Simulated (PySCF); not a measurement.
**Structure revision by computed shifts**

A compound C₅H₇NO₂ gives the data below (simulated from a calculation) and was assigned the structure `CO[C@@]1(C#N)CCO1`.

¹³C{¹H} NMR (computed): δ 156.4 (CH), 116.6 (C), 75.3 (C), 60.0 (CH3), 18.3 (CH2).

¹H NMR (400 MHz, computed): δ 8.07 (d, J = 1.3 Hz, 1H), 6.09 (br, 1H), 4.03 (s, 3H), 2.00 (s, 2H).

- geometry: GFN2-xTB
- GIAO PBE0/pcSseg-1 shieldings
- spin–spin couplings from B3LYP/pcJ-1 (spin–dipole term only in couplings to heteroatoms)
- code: PySCF 2.14
- no relativistic terms, one computed conformer, gas phase, equivalent nuclei averaged

Scale: ¹H (σref 31.72), ¹³C (σref 186.93) against TMS (reference shieldings calculated alike).

Problem. Compare with the shifts computed for the proposed structure, pairing carbons in order of shift.

Solution. Mapped SMILES: `[CH3:1][O:2][C@@:3]1([C:4]#[N:5])[CH2:6][CH2:7][O:8]1` (H(Xn): hydrogen on atom n).

```tsv
atom	computed for proposal	given list	difference
C4	119.4	156.4	-37.0
C3	99.2	116.6	-17.4
C7	66.2	75.3	-9.1
C1	53.2	60.0	-6.8
C6	38.3	18.3	+20.0
```

The rms difference is 21.0 ppm and the largest -37.0 ppm at C4 (nitrile carbon). The carbon types in order of shift don't match either: C, C, CH2, CH3, CH2 for the proposal against CH, C, C, CH3, CH2 in the data. The proposal doesn't fit.

Problem. Which isomer fits?

Solution. `InChI=1S/C5H7NO2/c1-8-5-2-4(5)6-3-7/h3H,2H2,1H3,(H,6,7)`.

Carbon types of the structure: 2 × C, 1 × CH, 1 × CH2, 1 × CH3, leaving 1 H on heteroatoms. δC 156.4: amide carbonyl carbon; it is a carbonyl in resonance with an O or N lone pair, the region of acids, esters and amides. δC 116.6: alkene carbon bearing oxygen; an sp2 carbon of a C=C bond. δC 75.3: alkene carbon bearing nitrogen. δC 60.0: methyl carbon bonded to O; the inductive effect lowers its shielding.

Other isomers checked: CNc1ccc(O)o1 (rms 21.7 ppm); O=CNC1=COCC1 (rms 25.1 ppm).

The shifts were computed for this structure.

The OH or NH signal is concentration- and solvent-dependent in practice; the value given is the gas-phase one. Amide-type NH protons are broadened by 14N but still split neighbouring CH signals. Multiplet labels drop couplings under 1 Hz and merge nearly equal ones. Shifts are as computed. Against solution values, carbons near 30 ppm lie about +3 ppm off and those near 130 ppm about +5 ppm. Of 1211 compounds with measured shifts, 218 miss one by over three times the rms of a fit or turn the order of signals round; such compounds aren't used in these exercises. The C=O carbon of an acid or of an amide with N–H lies up to 10 ppm further downfield in solution, through hydrogen bonding that the calculation lacks. 3J across rotatable bonds or in flexible rings reflects this conformer alone.

Wall-clock times with 15 atoms in the input: PBE0/pcSseg-1 NMR shielding (4 runs), 23 to 39 s each; B3LYP/pcJ-1 indirect spin-spin coupling, 88 s. They ran on one thread of Intel Xeon Platinum 8375C (where recorded). The times give a sense of scale, and aren't a controlled comparison. Some hosts were shared with other jobs, which can slow a run.
